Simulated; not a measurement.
Calculated with an electronic-structure code (gas phase, PBE0-D4/def2-TZVP geometries, no zero-point term in ΔE). CCSD(T)/CBS adds triple-zeta CCSD(T) − MP2 to the extrapolated MP2 energy (def2 sets, frozen cores). This one scheme is used for every species. DFT in def2-TZVPP. One conformer a species, not always the lowest.

Consider the formal hydrolysis of a C–Si bond: `N=C(F)[SiH3]` + H₂O → `N=C(O)F` + SiH₄.

Problem. Is it downhill or uphill in electronic energy at CCSD(T)/CBS, and by how much? (Estimate.)

Solution. The calculation gave: Uphill: ΔE = +9.4 kJ/mol.

Problem. What do these levels give: BLYP-D4, BHLYP-D4, PBE, revPBE, BLYP, r2SCAN, r2SCAN0, CAM-B3LYP, MP2/def2-SVP, SCS-MP2/def2-QZVPP, HF/CBS(def2), CCSD/CBS(def2)? (Best estimate.)

Solution. Computed: BLYP-D4 1.1, BHLYP-D4 -9.2, PBE -7.1, revPBE -4.8, BLYP -3.6, r2SCAN -11.7, r2SCAN0 -14.3, CAM-B3LYP -11.7, MP2/def2-SVP -36.5, SCS-MP2/def2-QZVPP 5.3, HF/CBS(def2) -20.9, CCSD/CBS(def2) 7.2 kJ/mol.

Largest T1 diagnostic among the species: 0.014.

In def2-TZVPP, CCSD(T) changes the Hartree–Fock value by +22.4 kJ/mol (the triples alone add +2.2 kJ/mol) and MP2 changes it by +24.3 kJ/mol. Leaving LDA and LC-ωPBE aside and taking each functional with its dispersion term where it has one, the values, not all of them listed here, spread over 16.3 kJ/mol, from B97M-V to BLYP-D4. LDA lies −12.4 kJ/mol from PBE without D4.

Wall-clock times of runs on species here (3 to 8 atoms): BLYP-D4/def2-TZVPP single point (4 runs), 0.2 to 1.8 s each; CCSD(T)/def2-SVP single point (4 runs), 0.15 to 1.9 s each; PBE0-D4/def2-TZVP relaxation (4 runs), 0.8 to 19 s each; PBE0-D4/def2-TZVP vibrational analysis (4 runs), 0.8 to 77 s each. They ran on 2 threads of Arm Neoverse V2 (where recorded). Some hosts were shared with other jobs. The program was a development build.
